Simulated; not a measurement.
Someone proposes this structure and relaxes it. C2H9FSi2 (intended: SMILES CC[Si@@H](F)[SiH3]), torsions set: C1-C2-Si3-Si5 = -120 deg, H6-C1-C2-Si3 = 0 deg, F4-Si3-Si5-H12 = 180 deg.

```xyz
14

C     -0.4017    -0.2137     2.0734
C     -0.8232     0.3538     0.7240
Si    -0.1654    -0.6899    -0.6876
F     -1.4596    -1.2729    -1.5976
Si     1.1582     0.5401    -2.0022
H      0.2073    -1.1285     1.9155
H     -1.2938    -0.4846     2.6767
H      0.2101     0.5271     2.6309
H     -1.9316     0.3758     0.6631
H     -0.4383     1.3898     0.6169
H      0.5972    -1.8244    -0.1461
H      2.2897     1.0522    -1.2154
H      1.6627    -0.2925    -3.1041
H      0.3884     1.6678    -2.5475
```
Charge 0, spin multiplicity 1.

**Question.** Describe the outcome of relaxing it with B3LYP (VWN5)/def2-TZVP, restricted as run.

**Answer.** After 24 energy evaluations the energy has fallen by 10.4 kcal/mol and the intended bonds are there. The end point (C1): minimum. The set torsions now read -66, -58, -176°.

Final geometry:
```xyz
14

C     -0.1746     0.0766     1.9350
C     -1.1410    -0.0164     0.7435
Si    -0.3808    -0.7544    -0.8058
F     -1.5505    -0.9311    -1.9115
Si     1.3238     0.5602    -1.7713
H      0.2258    -0.9034     2.2053
H     -0.6763     0.4787     2.8175
H      0.6748     0.7289     1.7193
H     -2.0036    -0.6386     1.0060
H     -1.5437     0.9724     0.5027
H      0.1359    -2.1162    -0.5069
H      2.4667     0.6807    -0.8295
H      1.8150    -0.0631    -3.0251
H      0.8286     1.9258    -2.0793
```

Bonds are judged by distance (1.2 times the sum of covalent radii, 1.32 for bridging hydrogen, 1.5 where pieces are held stiffly; atoms across a flat four-ring of two O, N, S or halogen bridges, and doubly bridged s-block atoms, are not joined).
